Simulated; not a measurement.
Mg2+, 10 electrons, occupied as [He] 2s2 2p5.5 3p0.5 (fractional occupations, a model configuration).

Calculated with a radial shooting solver on a logarithmic mesh with Libxc functionals: Dirac Kohn-Sham, PBEsol, spin-unpolarised, spherical densities, finite nucleus; open shells are shared between the two j in proportion to 2j + 1; Fermi nuclear charge, rms radius 3.057 fm.

Energy parts (eV):
part                      energy
total                  -5386.896
kinetic                 5394.515
electron-nucleus      -12664.129
Hartree                 2294.415
exchange-correlation    -411.697

Orbitals (lengths in bohr, moments of r in powers of bohr):
orbital	occ.	eigenvalue (eV)	<r^4>	<r>	small-component weight
1s1/2	2	-1289.109	0.001380	0.1308	1.79e-03
2s1/2	2	-108.2823	0.5933	0.6850	2.39e-04
2p1/2	1.83333	-75.5681	0.7063	0.6623	2.19e-04
2p3/2	3.66667	-75.2631	0.7142	0.6644	2.18e-04
3p1/2	0.166667	-15.4954	134.6	2.816	2.66e-05
3p3/2	0.333333	-15.4723	135.3	2.821	2.65e-05

The highest occupied level is 3p3/2 at -15.472 eV. The electron density at the nucleus is 1155 e/bohr^3. Summed over all electrons, <r^2> = 8.829 bohr^2, which gives a Langevin (diamagnetic) susceptibility term of -6.99 x 10^-6 cm^3/mol. The density falls to 0.001 e/bohr^3 at r = 3.36 bohr.

Cost: the calculation behind this needed 0.09 s (wall time) on one thread (processor not recorded).
